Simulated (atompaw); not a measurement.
**Pseudopotential generation for He: PAW (atompaw), LDA (PW92), scalar-relativistic.**

He, PAW, made with atompaw 4.2.0.5 (LDA (PW92), scalar-relativistic). Core none, reference 1s2. Waves: 1s (bound): rc 0.50 bohr; 1s channel at 0.1 Ry: rc 0.50 bohr; 2p channel at 0.3 Ry: rc 0.50 bohr; 2p channel at 1.2 Ry: rc 0.50 bohr. Local part: ultrasoft scheme with l = 2 at -0.5 Ry, radius 0.35 bohr. Core correction: none. Augmentation charge: sinc compensation charge, radius 0.45 bohr; PAW radius 0.50 bohr; waves and projectors: custom polynom vanderbiltortho.

All-electron outer shells of the reference configuration (LDA (PW92), scalar-relativistic, ld1.x):

| shell | level (eV) | outermost node (bohr) | outermost maximum (bohr) |
| --- | --- | --- | --- |
| 1s | -15.52 | – | 0.57 |

Estimate the cutoffs (Ry, on a coarse ladder) from which the occupation-weighted sum of valence levels, in a spherical-Bessel basis at the reference potential, stays within 10 and 1 mRy of its value at 400 Ry.

110 Ry and 160 Ry.

Does the potential have ghost states?

No extra level below or beside the all-electron valence levels (s, p, d, f tested).

Is the overlap operator S = 1 + Σ q|β⟩⟨β| positive definite (Bessel basis up to 400 Ry)?

Yes: its lowest eigenvalue is 0.99 (s channel).

Cost: the atompaw run behind this needed 0.35 s (wall time) on one thread (processor not recorded).
